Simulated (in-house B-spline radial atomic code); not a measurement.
# Excitations of Ra IX (Ra8+) by several methods

Full response, energies in eV; labels give the largest channel, * marks a mixed state, a dash one above the method's threshold, and an imaginary frequency an unstable closed-shell reference. Computed with an all-electron radial atomic-structure program (B-spline basis): linear response of the closed shell [Xe] 4f14 5d10 6s2 with each method's own kernel (bare exchange for TDHF, static screening on G0W0 levels for BSE, the adiabatic kernel for functionals); scalar-relativistic (spin-free one-electron X2C), finite nucleus, no spin-orbit coupling, no double excitations, S, P, D and F terms only; shells from n = 4 respond. Only terms of natural parity with L up to 3 were computed.

Spin-orbit coupling is strong here, so these LS terms don't match observed levels.

```csv
method,6s → 6p 3P,6s → 6p 1P,6s → 5f 3F,α (bohr³)
TDHF,19.330,24.335,37.56,3.511
BSE on G0W0@HF,20.982,25.606,38.53,3.258
LDA VWN5,22.049,26.022,38.94,3.165
PBE,21.824,25.938,38.32,3.188
PBE0,21.323,25.554,38.13,3.263
B3LYP (VWN-RPA),21.358,25.701,38.40,3.226
CAM-B3LYP,21.238,25.596,38.45,3.238
LC-wPBE,?,?,?,?
wB97X,21.736,25.132,38.35,3.318
HSE06,21.303,25.510,38.18,3.265
BHandHLYP,20.705,25.262,38.15,3.313
BLYP,21.650,25.986,38.47,3.171
PBEsol,21.775,25.911,38.38,3.196
BP86,21.783,25.831,38.32,3.207
LDA exchange-only,?,?,?,?
B97-1,22.010,25.639,38.43,3.25
RPBE,21.753,25.910,38.07,3.202
OLYP,21.472,26.011,37.58,3.195
```

(1) What does LDA exchange-only give?

(2) What does LC-wPBE give?

Results:

(1) 6s → 6p 3P: 21.431; 6s → 6p 1P: 25.922; 6s → 5f 3F: 38.72; α: 3.182 (eV, bohr³).

(2) 6s → 6p 3P: 21.249; 6s → 6p 1P: 25.456; 6s → 5f 3F: 38.09; α: 3.258 (eV, bohr³).

Timing: 15 timed runs behind this took 4 to 7.9 s of wall time each (median 4.7 s), on one thread of Arm Neoverse N1. The hosts were shared, so the times are rough.
